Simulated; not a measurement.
Th2+, 88 electrons, occupied as [Rn] 6d2 (not the ground configuration).

All-electron calculation, scalar-relativistic Kohn-Sham, PBE, spin-polarised, spherical densities, finite nucleus; open shells are filled with parallel spins first (spin-orbit coupling, left out, can overturn this in heavy ions); Fermi nuclear charge, rms radius 5.7848 fm. Program: a radial shooting solver on a logarithmic mesh with Libxc functionals.

Energy parts (eV):
| part | energy |
|---|---|
| total | -719272.79 |
| kinetic | 837461.82 |
| electron-nucleus | -1811924.55 |
| Hartree | 267515.45 |
| exchange-correlation | -12325.52 |

Orbitals (lengths in bohr, moments of r in powers of bohr; r(90%) holds 90 % of the orbital's charge):
1s down: occ. 1; eigenvalue (eV) -109923.1; r(90%) 0.0261; <r^4> 2.202e-07
1s up: occ. 1; eigenvalue (eV) -109923.1; r(90%) 0.0261; <r^4> 2.202e-07
2s up: occ. 1; eigenvalue (eV) -20396.77; r(90%) 0.0924; <r^4> 0.00003048
2s down: occ. 1; eigenvalue (eV) -20396.74; r(90%) 0.0924; <r^4> 0.00003048
2p up: occ. 3; eigenvalue (eV) -17083.85; r(90%) 0.0897; <r^4> 0.00002714
2p down: occ. 3; eigenvalue (eV) -17083.82; r(90%) 0.0897; <r^4> 0.00002714
3s up: occ. 1; eigenvalue (eV) -5122.219; r(90%) 0.224; <r^4> 0.001077
3s down: occ. 1; eigenvalue (eV) -5122.206; r(90%) 0.224; <r^4> 0.001077
3p up: occ. 3; eigenvalue (eV) -4196.611; r(90%) 0.234; <r^4> 0.001264
3p down: occ. 3; eigenvalue (eV) -4196.597; r(90%) 0.234; <r^4> 0.001264
3d up: occ. 5; eigenvalue (eV) -3363.275; r(90%) 0.220; <r^4> 0.0009742
3d down: occ. 5; eigenvalue (eV) -3363.250; r(90%) 0.220; <r^4> 0.0009742
4s up: occ. 1; eigenvalue (eV) -1297.542; r(90%) 0.474; <r^4> 0.02208
4s down: occ. 1; eigenvalue (eV) -1297.514; r(90%) 0.474; <r^4> 0.02208
4p up: occ. 3; eigenvalue (eV) -994.7094; r(90%) 0.515; <r^4> 0.03037
4p down: occ. 3; eigenvalue (eV) -994.6840; r(90%) 0.515; <r^4> 0.03037
4d up: occ. 5; eigenvalue (eV) -679.6944; r(90%) 0.549; <r^4> 0.03861
4d down: occ. 5; eigenvalue (eV) -679.6636; r(90%) 0.549; <r^4> 0.03860
4f up: occ. 7; eigenvalue (eV) -342.4402; r(90%) 0.576; <r^4> 0.04684
4f down: occ. 7; eigenvalue (eV) -342.4063; r(90%) 0.576; <r^4> 0.04683
5s up: occ. 1; eigenvalue (eV) -295.8797; r(90%) 0.985; <r^4> 0.4147
5s down: occ. 1; eigenvalue (eV) -295.7773; r(90%) 0.985; <r^4> 0.4149
5p up: occ. 3; eigenvalue (eV) -203.5779; r(90%) 1.12; <r^4> 0.6824
5p down: occ. 3; eigenvalue (eV) -203.4859; r(90%) 1.12; <r^4> 0.6825
5d up: occ. 5; eigenvalue (eV) -103.8673; r(90%) 1.35; <r^4> 1.456
5d down: occ. 5; eigenvalue (eV) -103.7886; r(90%) 1.35; <r^4> 1.449
6s up: occ. 1; eigenvalue (eV) -58.8745; r(90%) 2.18; <r^4> 9.947
6s down: occ. 1; eigenvalue (eV) -58.4103; r(90%) 2.16; <r^4> 9.651
6p up: occ. 3; eigenvalue (eV) -36.5215; r(90%) 2.68; <r^4> 22.48
6p down: occ. 3; eigenvalue (eV) -35.6391; r(90%) 2.66; <r^4> 21.70
6d up: occ. 2; eigenvalue (eV) -15.4367; r(90%) 4.04; <r^4> 114.0
6d down: occ. 0; eigenvalue (eV) -14.1270; r(90%) 4.05; <r^4> 114.8

The highest occupied level is 6d up at -15.437 eV. The electron density at the nucleus is 5.728e+06 e/bohr^3 (large components only). Summed over all electrons, <r^2> = 66.05 bohr^2, which gives a Langevin (diamagnetic) susceptibility term of -52.3 x 10^-6 cm^3/mol.

Run time: the calculation behind this took 0.53 s of wall time on one thread (processor not recorded).
